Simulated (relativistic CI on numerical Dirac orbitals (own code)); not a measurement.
Method of calculation: Dirac-Coulomb-Breit CI, separate exchange-only KLI orbitals for each configuration, a model potential for QED, unscaled Slater integrals (own radial code, finite nucleus).

The strongest absorption lines from the ground level of an ion, among the configurations computed and to levels below about 525 eV (vacuum wavelength in nm, gf): 3.1644 (0.6), 3.2122 (2.4), 4.4044 (4.3), 4.4059 (3), 4.4092 (6.7), 5.4149 (1.2), 7.2030 (5.6), 7.3374 (2.8).

**Question.** Which ion is it?
A. No XXXVI
B. Db XXXIX
C. Hs XLII
D. No XXXVIII

**Answer.** A. No XXXVI has 67 electrons and the ground level 4f14 5s2 5p5 2P°_3/2; the strongest line goes to 4f14 5s2 5p4 5d 2D_5/2. The pattern of lines fixes the number of electrons, and along that sequence the line energies rise steadily with the charge (about as its square where n changes within one kind of shell, about linearly where n is kept but much faster in heavy ions where fine structure, which grows about as Z⁴, sets the gap, and irregularly where shells cross), which fixes Z. Configurations outside the model, such as inner-shell arrays, can give stronger lines. At this charge energies of transitions that change n are usually good to better than 1 %, and those within a shell (Δn = 0) to a few per cent.

LS names give the leading component of a level, which can be under half, so a name can repeat, a term be missing and a line seem to break the LS rules.

Run time: the run behind this took 0.89 s (wall time) on one thread of Intel Xeon 6975P-C (Granite Rapids). The host was shared with other jobs.
